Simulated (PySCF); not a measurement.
One of the candidates below gave these computed data.

All candidates are C5H8BFO2.

| technique | computed result |
| --- | --- |
| UV, first state | lowest singlet excitation: 7.08 eV (175 nm, f = 0.136) [TDDFT PBE0/def2-SVPD] |
| Triplet | lowest triplet excitation (Tamm–Dancoff): 4.32 eV [TDA PBE0/def2-SVPD] |
| Polarisability | 76.1 au [PBE0/def2-SVPD] |
| XPS | B1s 197.4, C1s 290.6, C1s 291.0, C1s 291.5, C1s 292.6, C1s 294.7, O1s 538.8, O1s 539.0, F1s 692.7 eV [ΔSCF SCAN, pcX-2 on the ionised atom, pcseg-1 elsewhere, spin-free X2C] |
| Rotational structure | rotational constants A, B, C: 2.419, 1.575, 1.347 GHz [PBE0-D3(BJ)/def2-SVP] |
| Dipole | 2.76 D [PBE0/def2-SVPD] |
| 13C NMR | chemical shifts (computed TMS as zero) by class: 140.6 (1 C), 127.5 (1 C), 104.6 (1 C), 57.8 (1 C), 45.0 (1 C) ppm [GIAO PBE0/pcSseg-1] |
| 1H NMR | chemical shifts (computed TMS as zero) by class: 5.89 (1 H), 5.89 (1 H), 5.70 (1 H), 5.51 (1 H), 4.41 (1 H), 4.16 (1 H), 4.10 (1 H), 2.30 (1 H) ppm [GIAO PBE0/pcSseg-1] |

The electronic properties come from PySCF, for the isolated species, density fitting. Levels stand in brackets. One conformer (not necessarily the lowest) at the PBE0-D3(BJ)/def2-SVP geometry, without solvent, vibrations or thermal averaging. Each NMR value is the plain mean over a class of atoms that symmetry, rotation or inversion makes alike.

Question: Which candidate is it?
A. `OB(O)C1=C[C@@H](F)CC1`
B. `C=C(/C=C/F)CB(O)O`
C. `C=C[C@@H]1COBO[C@H]1F`
D. `F[C@@H]1C[C@H]1B1OCCO1`
E. `CC[B@@H-]1OC(F)=CC=[O+]1`

Answer: C. It is `C=C[C@@H]1COBO[C@H]1F`. Numbering: `[CH2:1]=[CH:2][C@@H:3]1[CH2:4][O:5][BH:6][O:7][C@H:8]1[F:9]`. 5 carbons fall into 5 classes; from least to most shielded: alkene CH carbon [C2] (140.6 ppm), terminal =CH2 carbon [C1] (127.5 ppm), sp3 C–F carbon [C8] (104.6 ppm), ring sp3 carbon bound to oxygen [C4] (57.8 ppm), allylic carbon [C3] (45.0 ppm). Hydrogen classes from least to most shielded: 1 H on an alkene CH carbon, C2 (5.89 ppm), 1 H on a terminal =CH2 carbon, C1 (5.89 ppm), 1 H on a terminal =CH2 carbon, C1 (5.70 ppm), 1 H on an sp3 C–F carbon, C8 (5.51 ppm), 1 H on an sp3 carbon bound to oxygen, C4 (4.41 ppm), 1 H on a three-coordinate boron, B6 (4.16 ppm), 1 H on an sp3 carbon bound to oxygen, C4 (4.10 ppm), 1 H on an allylic carbon, C3 (2.30 ppm). The core levels belong to: B1s 197.4 eV, three-coordinate boron [B6]; C1s 290.6 eV, terminal =CH2 carbon [C1]; C1s 291.0 eV, alkene CH carbon [C2]; C1s 291.5 eV, allylic carbon [C3]; C1s 292.6 eV, sp3 carbon bound to oxygen [C4]; C1s 294.7 eV, sp3 C–F carbon [C8]; O1s 538.8 eV, boron-bound oxygen [O5]; O1s 539.0 eV, boron-bound oxygen [O7]; F1s 692.7 eV, alkyl fluorine [F9]. The optimised geometry has point group C1 and is an asymmetric top.

The others, at the same levels:
- `OB(O)C1=C[C@@H](F)CC1` fails: its computed 13C shifts are 151.5 (1 C), 151.4 (1 C), 100.7 (1 C), 35.4 (1 C), 35.2 (1 C) ppm, core binding energies are B1s 197.1, C1s 290.1, C1s 290.4, C1s 290.7, C1s 290.7, C1s 292.8, O1s 539.0 (×2), F1s 692.0 eV and 1H shifts are 6.30 (1 H), 5.66 (1 H), 4.00 (2 H), 2.62 (1 H), 2.35 (1 H), 2.27 (1 H), 1.81 (1 H) ppm.
- `F[C@@H]1C[C@H]1B1OCCO1` fails: it has 4 carbon classes against 5; its computed 13C shifts are 73.4 (1 C), 68.1 (2 C), 12.7 (1 C), 2.5 (1 C) ppm, core binding energies are B1s 196.8, C1s 290.3, C1s 290.8, C1s 292.6 (×2), C1s 292.8, O1s 538.6 (×2), F1s 692.4 eV and 1H shifts are 4.32 (1 H), 4.12 (2 H), 4.11 (2 H), 1.05 (1 H), 0.68 (1 H), 0.48 (1 H) ppm.
- `CC[B@@H-]1OC(F)=CC=[O+]1` fails: its computed 13C shifts are 188.4 (1 C), 178.8 (1 C), 83.3 (1 C), 16.0 (1 C), 7.5 (1 C) ppm, 1H shifts are 7.74 (1 H), 4.74 (1 H), 4.30 (1 H), 0.91 (3 H), 0.61 (1 H), 0.58 (1 H) ppm and lowest singlet excitation is 3.74 eV (332 nm, f = 0.022) (against 7.08 eV).
- `C=C(/C=C/F)CB(O)O` fails: its computed 13C shifts are 159.2 (1 C), 145.9 (1 C), 123.1 (1 C), 123.0 (1 C), 22.3 (1 C) ppm, 1H shifts are 6.57 (1 H), 6.25 (1 H), 5.18 (1 H), 5.00 (1 H), 3.64 (2 H), 1.47 (2 H) ppm and lowest singlet excitation is 5.57 eV (223 nm, f = 0.047) (against 7.08 eV).

Each candidate is one conformer, not necessarily the lowest. The conformers computed, where there is a choice (atom-mapped SMILES and torsion angles):
- `[F:1][C@@H:2]1[CH2:3][C@H:4]1[B:5]1[O:6][CH2:7][CH2:8][O:9]1`: C3–C4–B5–O6 -147°
- `[CH3:1][CH2:2][B@@H-:3]1[O:4][C:5]([F:6])=[CH:7][CH:8]=[O+:9]1`: C1–C2–B3–O4 59°

The conformers of `C=C[C@@H]1COBO[C@H]1F`, `OB(O)C1=C[C@@H](F)CC1` and `C=C(/C=C/F)CB(O)O` aren't listed.

Cost: 12 timed runs behind this (inputs of 17 atoms) took 25 s to 4.7 min of wall time each (median 1.7 min), on one thread of Arm Neoverse V1 or Arm Neoverse V2. For example: PBE0/pcSseg-1 NMR shielding (5 runs), 25 to 36 s each; PBE0-D3(BJ)/def2-SVP geometry optimisation, 1.7 min; TDDFT PBE0/def2-SVPD (3 runs), 1.8 to 4.7 min each. Each time covers all that its run computed. The hosts were shared with other jobs.
